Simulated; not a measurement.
C3H10Si2 can be A, `C[SiH]1C[SiH2]C1`, or B, `[SiH3]CC1C[SiH2]1`.

Program: an electronic-structure code. Geometries: PBE0-D4/def2-TZVP. ΔE: electronic, gas phase. CBS: MP2 limit from def2 TZ/QZ plus the TZ coupled-cluster correction, frozen cores. DFT in def2-TZVPP. B3LYP here is the variant with VWN-RPA as its local correlation; programs differ in this. One conformer a species, not always the lowest.

(1) Which is lower in electronic energy at CCSD(T)/CBS, and by how much? (Estimate.)

(2) Give E(B) − E(A) in kcal/mol with HF/def2-TZVPP, PBE0-D4, ωB97M-V, CCSD/def2-TZVPP, B3LYP, r2SCAN-D4, CCSD(T)/def2-TZVPP. (Best estimate.)

Largest T1 diagnostic: 0.011.

## Answers

(1) The program gave: A, by 46.3 kcal/mol.

(2) The program gave: HF/def2-TZVPP 46.0, PBE0-D4 46.6, ωB97M-V 46.9, CCSD/def2-TZVPP 45.5, B3LYP 44.3, r2SCAN-D4 46.7, CCSD(T)/def2-TZVPP 45.2. None reverses the order clearly.

From PBE to PBE0 (25 % exact exchange), in def2-TZVPP and without D4, E(B) − E(A) moves by +2.0 kcal/mol.

Wall times of runs on species here (15 atoms): PBE0-D4/def2-TZVPP single point (2 runs), 3.7 to 6 s each; CCSD(T)/def2-TZVPP single point (2 runs), 9.5 to 22 min each. They ran on 4 threads of AMD EPYC 7B13 or Arm Neoverse V1. The hosts were shared, so the times are rough. The program was a development build.
